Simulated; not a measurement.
Species: Xe V. Configuration: [Kr] 4d10 5s2 5p2. Calculated with a radial shooting solver on a logarithmic mesh with Libxc functionals: scalar-relativistic Kohn-Sham, BLYP, spin-unpolarised, spherical densities, point nucleus.

Local quantities along the radius. ELF = 1/(1 + alpha^2) is the electron localisation function; alpha = (tau - tau_W)/tau_unif compares the Pauli kinetic energy density with that of the uniform gas; s = |grad rho|/(2 (3 pi^2)^(1/3) rho^(4/3)) is the reduced gradient. tau is taken from the large components.

r (bohr),ELF,alpha,s
0.001063,0.999,0.02349,0.7708
0.001227,0.999,0.02354,0.7202
0.001406,0.999,0.02372,0.6792
0.001624,0.999,0.02408,0.6422
0.00186,0.999,0.02460,0.6127
0.002148,0.999,0.02537,0.5866
0.002461,0.999,0.02634,0.5664
0.002842,0.999,0.02769,0.5493
0.003256,0.999,0.02933,0.5370
0.003761,0.999,0.03156,0.5276
0.004309,0.999,0.03427,0.5223
0.004976,0.999,0.03796,0.5201
0.005701,0.998,0.04249,0.5215
0.006531,0.998,0.04840,0.5262
0.007543,0.997,0.05677,0.5350
0.008642,0.995,0.06752,0.5471
0.009981,0.993,0.08332,0.5641
0.01143,0.989,0.1045,0.5845
0.01321,0.982,0.1373,0.6105
0.01513,0.967,0.1833,0.6390
0.01747,0.938,0.2577,0.6716
0.02002,0.882,0.3657,0.7014
0.02312,0.774,0.5396,0.7240
0.02649,0.624,0.7756,0.7248
0.03059,0.458,1.087,0.6863
0.03505,0.352,1.355,0.6022
0.04015,0.319,1.461,0.4837
0.04637,0.363,1.325,0.3637
0.05312,0.470,1.062,0.2958
0.06135,0.609,0.8017,0.2835
0.07029,0.708,0.6430,0.3152
0.08118,0.751,0.5758,0.3758
0.093,0.729,0.6101,0.4427
0.1074,0.625,0.7746,0.5022
0.1231,0.467,1.069,0.5118
0.1421,0.340,1.392,0.4326
0.1628,0.339,1.396,0.3035
0.1865,0.457,1.090,0.2220
0.2154,0.631,0.7643,0.2360
0.2468,0.737,0.5967,0.3171
0.285,0.760,0.5623,0.4453
0.3266,0.676,0.6919,0.5890
0.3771,0.425,1.164,0.7020
0.4321,0.215,1.913,0.6077
0.499,0.235,1.806,0.3019
0.5717,0.484,1.033,0.1825
0.6603,0.717,0.6290,0.2591
0.7564,0.769,0.5484,0.3932
0.8736,0.717,0.6278,0.5530
1.001,0.581,0.8487,0.7036
1.147,0.401,1.223,0.8151
1.324,0.285,1.583,0.8340
1.517,0.306,1.506,0.7977
1.752,0.449,1.108,0.8472
2.007,0.592,0.8301,1.049
2.318,0.628,0.7690,1.457
2.656,0.526,0.9488,2.103
3.068,0.298,1.536,3.281
3.514,0.103,2.957,5.333
4.059,0.019,7.214,9.766
4.65,0.002,20.44,18.97
5.37,0.000,77.19,42.73

On this mesh the ELF has minima near r = 0.040, 0.16, 0.43, 1.3 bohr, which separate the shells, and maxima near 0.081 (0.75), 0.29 (0.76), 0.76 (0.77), 2.3 (0.63).

The run behind this took 0.11 s (wall time) on one thread of Arm Neoverse V2. The host was shared with other jobs.
